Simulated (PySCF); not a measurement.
A PySCF script (with the pyscf-properties extension) for the NMR shieldings of SMILES [C]1([GeH2][CH3])=C(NC)C=CS1, C₆H₁₁GeNS, on a GFN2-xTB geometry:

```python
import basis_set_exchange as bse
import numpy as np
from pyscf import gto, dft
from pyscf.prop import nmr

atoms = """
C    -2.723568   -1.465692    0.145368
N    -1.436376   -1.068805   -0.377817
C    -0.942198    0.194077   -0.110094
C    -1.745072    1.348253    0.099838
C    -1.008686    2.476376    0.252545
S     0.672442    2.174050    0.141569
C     0.403291    0.475175   -0.099725
Ge    1.907602   -0.717291   -0.317749
C     3.590113    0.235733    0.010998
H    -3.501438   -0.836483   -0.287477
H    -2.784916   -1.394248    1.239577
H    -2.916573   -2.495249   -0.149507
H    -0.721514   -1.781076   -0.285906
H    -2.819312    1.335910    0.130136
H    -1.356551    3.476403    0.421456
H     1.744819   -1.877021    0.642600
H     1.886105   -1.348380   -1.687993
H     3.742323    1.007603   -0.739307
H     3.567238    0.715342    0.986421
H     4.437123   -0.443999   -0.017965
"""
names = dict.fromkeys(["C", "N", "S", "Ge", "H"], "pcSseg-1")
basis = {el: gto.basis.parse(bse.get_basis(n, elements=[el], fmt="nwchem")) for el, n in names.items()}
mol = gto.M(atom=atoms, basis=basis, charge=0, verbose=0)
mf = dft.RKS(mol, xc="PBE0")
mf.grids.level = 2
mf.grids.alignment = dft.numint.BLKSIZE   # the property module wants whole blocks of grid points
mf.conv_tol = 1e-9
mf.kernel()

calc = nmr.RKS(mf)   # GIAO
C = mf.mo_coeff
Co = C[:, mf.mo_occ > 0]
resp = mf.gen_response(singlet=True, hermi=2)
def vind(x):   # induced exchange potential for any number of trial vectors
    d = np.einsum("pi,xij,qj->xpq", C, 2 * x.reshape(-1, C.shape[1], Co.shape[1]), Co, optimize=True)
    return np.einsum("xpq,pi,qj->xij", resp(d - d.transpose(0, 2, 1)), C, Co, optimize=True).ravel()
mo1, _ = nmr.rhf.solve_mo1(calc, with_cphf=vind)
sigma = calc.kernel(mo1)
for i, s in enumerate(sigma):   # ppm
    w = np.linalg.eigvalsh((s + s.T) / 2)
    print("%2d %-2s iso %8.1f  s11 %8.1f  s22 %8.1f  s33 %8.1f" % (i, mol.atom_pure_symbol(i), w.mean(), *w))
```

**Question.** What are the results?

**Answer.** 
```
 0 C  iso    152.0  s11    129.1  s22    142.1  s33    184.9
 1 N  iso    193.4  s11    149.0  s22    186.3  s33    244.8
 2 C  iso     26.8  s11    -46.9  s22     15.9  s33    111.5
 3 C  iso     67.4  s11    -12.4  s22     58.6  s33    156.0
 4 C  iso     46.8  s11    -43.8  s22     36.9  s33    147.2
 5 S  iso    292.9  s11    123.1  s22    360.6  s33    395.0
 6 C  iso     80.6  s11     23.1  s22     80.9  s33    137.9
 7 Ge iso   1512.1  s11   1442.8  s22   1492.0  s33   1601.6
 8 C  iso    195.3  s11    191.3  s22    194.4  s33    200.2
 9 H  iso     28.5  s11     23.9  s22     26.6  s33     34.9
10 H  iso     28.8  s11     24.4  s22     26.5  s33     35.5
11 H  iso     28.7  s11     23.7  s22     26.8  s33     35.6
12 H  iso     28.6  s11     17.3  s22     32.5  s33     35.9
13 H  iso     24.9  s11     20.5  s22     25.9  s33     28.3
14 H  iso     24.4  s11     21.5  s22     23.7  s33     27.9
15 H  iso     27.3  s11     19.9  s22     23.3  s33     38.6
16 H  iso     27.2  s11     20.0  s22     22.6  s33     39.0
17 H  iso     31.0  s11     25.5  s22     28.8  s33     38.8
18 H  iso     31.1  s11     25.5  s22     29.2  s33     38.6
19 H  iso     31.3  s11     25.1  s22     27.7  s33     40.9
```

These numbers come from an equivalent density-fitted implementation of the same equations, which agrees with the script to about 0.01 ppm for H and up to a few tenths of a ppm for heavy atoms, so last digits may differ.

Relativistic effects, spin–orbit coupling among them, are left out; they matter for Ge and for the light atoms bonded to it.

Size and cost of the density-fitted run: 239 basis functions, 60 s wall time on 1 thread of an Arm Neoverse V1, shared host; peak memory 1.1 GiB.
